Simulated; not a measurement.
Values are calculated unless marked as measured or tabulated.
The antimony ion Sb3+, 48 electrons, occupied as [Kr] 4d9.75 5s2 5p0.25 (fractional occupations, a model configuration). Level of theory: Dirac Kohn-Sham, PBE, spin-unpolarised, spherical densities, finite nucleus; open shells fill j = l - 1/2 first; Fermi nuclear charge, rms radius 4.6802 fm (a radial shooting solver on a logarithmic mesh with Libxc functionals).

Spin-orbit splittings of the eigenvalues, e(l+1/2) - e(l-1/2), with zeta = 2 splitting/(2l+1) and mean radii in bohr:

[
 {"shell": "2p", "occ.": "6", "splitting (eV)": "251.8", "zeta (eV)": "167.9", "<r> j=l-1/2": "0.1033", "<r> j=l+1/2": "0.1087"},
 {"shell": "3p", "occ.": "6", "splitting (eV)": "46.47", "zeta (eV)": "30.98", "<r> j=l-1/2": "0.3208", "<r> j=l+1/2": "0.3321"},
 {"shell": "3d", "occ.": "10", "splitting (eV)": "9.659", "zeta (eV)": "3.864", "<r> j=l-1/2": "0.3033", "<r> j=l+1/2": "0.3069"},
 {"shell": "4p", "occ.": "6", "splitting (eV)": "8.634", "zeta (eV)": "5.756", "<r> j=l-1/2": "0.8304", "<r> j=l+1/2": "0.8590"},
 {"shell": "4d", "occ.": "9.75", "splitting (eV)": "1.273", "zeta (eV)": "0.5094", "<r> j=l-1/2": "1.007", "<r> j=l+1/2": "1.019"},
 {"shell": "5p", "occ.": "0.25", "splitting (eV)": "1.050", "zeta (eV)": "0.6997", "<r> j=l-1/2": "2.291", "<r> j=l+1/2": "2.361"}
]

The calculation behind this took 0.17 s (wall time) on one thread (processor not recorded).
